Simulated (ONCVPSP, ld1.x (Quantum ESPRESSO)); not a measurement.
Pseudopotentials across the periodic table

Generated with ld1.x 7.5 (TM, RRKJ, ultrasoft, PAW), atompaw 4.2 or ONCVPSP 4.0.1. The cutoff is in Ry: for ld1.x and atompaw files where the sum of valence levels is converged to 10 mRy in a Bessel basis, for ONCV files where the hardest occupied wave has 1 mHa per electron of residual kinetic energy. The error is the largest all-electron minus pseudo excitation energy over each file’s own test configurations (ionisations up to +4, promotions, holes and added fractions of an electron), all of which were solved. The labels leave out finer settings (local radius, basis sizes, second energies), which also bear on the numbers. Spin-polarised tests are not counted. The rows are a selection from randomly drawn settings: files with unsolved tests, undetermined cutoffs or missed reference levels are left out.

A true bound ghost makes a file unfit for plane-wave use even where its test errors are small: the radial tests pick states by their node count and pass the ghost by.

| element | potential | cutoff (Ry) | largest error (meV) | bound ghosts |
| --- | --- | --- | --- | --- |
| Co | ONCV, PBE, scalar-relativistic, rc 1.00/1.00/1.25 (spd), local smoothed, core correction no, reference 3s2 3p6 3d7 4s1, qcut 15.8/11.1/9.8, projectors 2/2/2 | 149 | +17 | none |
| As | ONCV, LDA (Perdew-Zunger), scalar-relativistic, rc 1.50/1.70/0.95/1.40 (spdf), local smoothed, core correction yes, reference 3d10 4s2 4p3, qcut 3.5/5.2/14.4/7.7, projectors 2/2/2/2 | 184 | +4.2 | s |
| Zr | ONCV, LDA (Perdew-Wang 92), scalar-relativistic, rc 1.85/1.40/2.95 (spd), local smoothed, core correction no, reference 4s2 4p6 4d2 5s2, qcut 7.6/5/5, projectors 2/1/2 | 116 | +54 | none |
| In | ONCV, LDA (Perdew-Zunger), fully relativistic, rc 1.15/1.70/1.25 (spd), local smoothed, core correction yes, reference 4s2 4p6 4d10 5s1.5 5p1.5, qcut 8.2/8.5/13.7, projectors 2/2/3 | 93 | -52 | none |
| Os | TM, PBE, scalar-relativistic, rc 2.35/2.15/2.40 (spd), local s, core correction yes, reference 5d6 6s0 6p0 | 35 | -151 | p |
| Po | TM, PBEsol, scalar-relativistic, rc 1.90/3.44/2.50 (spd), local p, core correction no, reference 6s2 6p3.5 | 30 | -240 | none |
| Cm | ONCV, PBE, scalar-relativistic, rc 2.15/1.70/3.05/1.30 (spdf), local smoothed, core correction yes, reference 5f7 6s2 6p6 6d1 7s1, qcut 4.5/4.9/6.2/15.4, projectors 2/2/2/3 | 147 | -32 | none |

Fill in the row for Ge: ONCV, PBE, scalar-relativistic, rc 1.60/1.85/0.75/1.95 (spdf), local smoothed, core correction yes, reference 3d10 4s2 4p2, qcut 4.2/4.4/20.2/5.3, projectors 2/2/2/2.

cutoff 352 Ry, largest error -427 meV, bound ghosts: s, p, f.

Fill in the row for Nb: ONCV, PBEsol, scalar-relativistic, rc 1.55/1.40/2.00 (spd), local smoothed, core correction yes, reference 4s2 4p6 4d2, qcut 8.2/5.4/7.4, projectors 2/2/2.

cutoff 113 Ry, largest error -9.5 meV, bound ghosts: none.

Timing: 9 timed runs behind this took 3.3 to 7.8 s of wall time each (median 5 s), on one thread (processor not recorded).
